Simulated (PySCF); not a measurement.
Atoms are numbered as in `[Cl:1][C:2]1=[CH:3][CH:4]=[CH:5][GeH2:6]1`; H(Xn) means a hydrogen on atom n.

Geometry: PBE0-D3(BJ)/def2-SVP; GIAO shifts from PySCF 2.14.0 with density-fitted response routines, gas phase, non-relativistic, averaged over equivalent atoms.

At PBE0/cc-pVDZ (126 basis functions, 20 s wall time on 1 thread of an Arm Neoverse V1, shared host):
```
 atoms  δ (ppm)
   Cl1    195.6
    C2    151.2
    C4    145.6
    C3    140.0
    C5    125.8
   Ge6   -138.8
 H(C4)     6.92
 H(C3)     6.59
 H(C5)     6.01
H(Ge6)     4.71
```

Referencing at the same level of theory: ³⁵Cl (960.53 ppm) vs HCl; TMS for ¹³C (196.75 ppm) and ¹H (31.29 ppm); ⁷³Ge (1543.14 ppm) against GeMe4.

Question: What do these become at BHandHLYP/pcSseg-1?

Answer: 
| atoms | δ at BHandHLYP/pcSseg-1 | change |
| --- | --- | --- |
| Cl1 | 184.7 | -10.9 |
| C2 | 156.6 | +5.4 |
| C4 | 155.7 | +10.1 |
| C3 | 150.4 | +10.4 |
| C5 | 133.4 | +7.6 |
| Ge6 | -150.6 | -11.8 |
| H(C4) | 6.86 | -0.06 |
| H(C3) | 6.71 | +0.12 |
| H(C5) | 6.09 | +0.08 |
| H(Ge6) | 4.51 | -0.20 |

Scale: ³⁵Cl (σref 941.73) vs HCl; TMS for ¹³C (σref 183.98) and ¹H (σref 31.44); ⁷³Ge (σref 1373.74) against GeMe4 (reference shieldings calculated alike).

The largest change is at Ge6 (germanium bonded to 2 C, 2 H, in a 5-membered ring). Cost: 158 basis functions, 18 s wall time on 1 thread of an Arm Neoverse V1, shared host. The order of the carbon signals is the same at both levels.

Relativistic effects, spin–orbit coupling among them, are left out; they matter for Ge and for the light atoms bonded to it. Carbons that carry Cl, above all several Cl atoms, come out too deshielded, partly because spin–orbit coupling is missing.
